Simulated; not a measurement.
Reactions of `CC[TeH]`.

Isolated molecules relaxed with PBE0-D4/def2-TZVP; ΔE leaves out vibrations. CCSD(T)/CBS is the MP2 limit (def2-TZVPP, def2-QZVPP) plus CCSD(T) − MP2 in def2-TZVPP, frozen cores. This one scheme is used for every species. DFT in def2-TZVPP. B3LYP here is the variant with VWN-RPA as its local correlation; programs differ in this. Elements past krypton have def2 core potentials. For Se, Te outer-core shells are correlated without core-valence functions, which leaves a few kJ/mol of doubt a bond. Scalar relativity is left out up to krypton. One conformer a species, not always the lowest.

```csv
reaction,B3LYP-D4 (kJ/mol),CCSD(T)/CBS(def2) (kJ/mol)
`CC[TeH]` + `C1[O][AlH][SiH2]1` → `[TeH]C1[O][AlH][SiH2]1` + `CC`,-17,-16
`CC[TeH]` + `C[SiH2]N` → `C[SiH](N)[TeH]` + `CC`,-108,-106
`CC[TeH]` + `[SiH3]C1(Cl)CC1` → `ClC1([TeH])CC1` + `CC[SiH3]`,13,13
`CC[TeH]` + CH₃OH → `OC[TeH]` + `CC`,-10,-4
`CC[TeH]` + `C=NC[SeH]` → `C=NC[TeH]` + `CC[SeH]`,-10,-7
```

Largest T1 diagnostic: 0.016, for `C1[O][AlH][SiH2]1`.

Wall times of runs on species here: CCSD(T)/def2-QZVPP single point (2 runs), 87 s to 4.8 min each. They ran on 2 threads (processor not recorded). Development build of the program.
